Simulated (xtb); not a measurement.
C₆H₁₆NSi, charge +1, singlet, geometry from GFN2-xTB (a state made from the parent by changing its charge); GFN2-xTB (xtb 6.7.1).

Input for xtb:
```
$ xtb mol.xyz --gfn 2 --chrg 1 --opt --json

# file mol.xyz
24

C      1.85016036     0.15275445    -1.53830907
C      1.18570532    -0.66137426    -0.43372708
C      2.17912250    -1.01257269     0.66435086
N      0.00239877     0.07577336     0.07168549
Si     0.07996878     1.20466011     1.30283793
C     -1.25109522    -0.29151950    -0.62876994
C     -1.90047098    -1.46938359     0.08974404
C     -2.22240120     0.87240290    -0.75807994
H      1.14475133     0.39315141    -2.32937202
H      2.66688671    -0.41529485    -1.97393857
H      2.25047107     1.08112412    -1.13669582
H      0.80402941    -1.59490161    -0.85620360
H      1.67101491    -1.43339755     1.52932948
H      2.87244641    -1.76064114     0.28815019
H      2.76665916    -0.14945785     0.96814951
H     -1.10762842     1.94874958     1.66226122
H      1.33828527     1.41594549     1.98548576
H     -0.95651973    -0.60103741    -1.63566481
H     -1.21569363    -2.30920528     0.17205928
H     -2.21202995    -1.17696478     1.09009438
H     -2.77587919    -1.79950592    -0.46169301
H     -2.72451172     1.08418402     0.18309408
H     -2.98948585     0.61312260    -1.48352182
H     -1.71527500     1.76663014    -1.11431718
```

Output, abridged:

```
   ID    Z sym.   atoms
    1    6 C      1-3, 6-8
    2    7 N      4
    3   14 Si     5
    4    1 H      9-24

           -------------------------------------------------
          |                Calculation Setup                |
           -------------------------------------------------

           -------------------------------------------------
          |                 G F N 2 - x T B                 |
           -------------------------------------------------

          ...................................................
          :                      SETUP                      :
          :.................................................:
          :  # basis functions                  54          :
          :  # atomic orbitals                  53          :
          :  # shells                           33          :
          :  # electrons                        48          :
          :  max. iterations                   250          :
          :  Hamiltonian                  GFN2-xTB          :
          :  restarted?                      false          :
          :  GBSA solvation                  false          :
          :  PC potential                    false          :
          :  electronic temp.          300.0000000     K    :
          :  accuracy                    1.0000000          :
          :  -> integral cutoff          0.2500000E+02      :
          :  -> integral neglect         0.1000000E-07      :
          :  -> SCF convergence          0.1000000E-05 Eh   :
          :  -> wf. convergence          0.1000000E-03 e    :
          :  Broyden damping             0.4000000          :
          :  net charge                          1          :
          :  unpaired electrons                  0          :
          ...................................................

 iter      E             dE          RMSdq      gap      omega  full diag
   1    -25.5465845 -0.255466E+02  0.438E+00    3.81       0.0  T
   2    -25.6385765 -0.919921E-01  0.310E+00    2.95       1.0  T
   3    -25.6399859 -0.140940E-02  0.176E+00    3.13       1.0  T
   4    -25.6317922  0.819377E-02  0.777E-01    2.57       1.0  T
   5    -25.6411948 -0.940266E-02  0.499E-01    3.13       1.0  T
   6    -25.6432542 -0.205942E-02  0.113E-01    2.96       1.0  T
   7    -25.6432646 -0.103619E-04  0.553E-02    2.96       1.0  T
   8    -25.6432727 -0.811795E-05  0.146E-02    2.98       1.4  T
[...]
         :: total energy             -25.284185585041 Eh    ::
 * total energy  :   -25.2841856 Eh     change       -0.1389409E-08 Eh
   *** GEOMETRY OPTIMIZATION CONVERGED AFTER 1 ITERATIONS ***
         :: total energy             -25.284185586434 Eh    ::
[...]
     2   6 C    3.952 --     3 C    1.011     1 C    1.000    12 H    0.954
                             4 N    0.944
     3   6 C    3.988 --     2 C    1.011    13 H    0.978    14 H    0.973
                            15 H    0.972
     4   7 N    3.545 --     5 Si   1.488     6 C    0.945     2 C    0.944
     5  14 Si   3.478 --     4 N    1.488    17 H    0.885    16 H    0.885
     6   6 C    3.952 --     8 C    1.012     7 C    0.999    18 H    0.954
                             4 N    0.945
     7   6 C    3.987 --     6 C    0.999    20 H    0.982    19 H    0.982
                            21 H    0.975
     8   6 C    3.988 --     6 C    1.012    24 H    0.977    23 H    0.972
                            22 H    0.971
     9   1 H    0.996 --     1 C    0.982
    10   1 H    0.993 --     1 C    0.975
    11   1 H    0.997 --     1 C    0.982
    12   1 H    0.994 --     2 C    0.954
    13   1 H    0.997 --     3 C    0.978
    14   1 H    0.992 --     3 C    0.973
    15   1 H    0.996 --     3 C    0.972
    16   1 H    0.997 --     5 Si   0.885
    17   1 H    0.997 --     5 Si   0.885
    18   1 H    0.994 --     6 C    0.954
    19   1 H    0.996 --     7 C    0.982
    20   1 H    0.997 --     7 C    0.982
    21   1 H    0.993 --     7 C    0.975
    22   1 H    0.996 --     8 C    0.971
    23   1 H    0.992 --     8 C    0.972
    24   1 H    0.997 --     8 C    0.977
 ---------------------------------------------------------------------------

Topologies differ in total number of bonds
Writing topology from bond orders to xtbtopo.mol

molecular dipole:
                 x           y           z       tot (Debye)
 q only:        0.056       0.941       1.013
   full:        0.070       1.145       1.234       4.284
molecular quadrupole (traceless):
                xx          xy          yy          xz          yz          zz
 q only:        1.675      -1.080      -1.224       1.218       6.255      -0.451
  q+dip:        0.898      -1.165      -1.099       1.542       8.894       0.201
   full:        0.017      -0.574      -0.536       0.971       7.266       0.519

optimized geometry written to: xtbopt.xyz

           -------------------------------------------------
          | TOTAL ENERGY              -25.284185586434 Eh   |
          | GRADIENT NORM               0.000030536436 Eh/α |
          | HOMO-LUMO GAP               2.976420511776 eV   |
           -------------------------------------------------
```
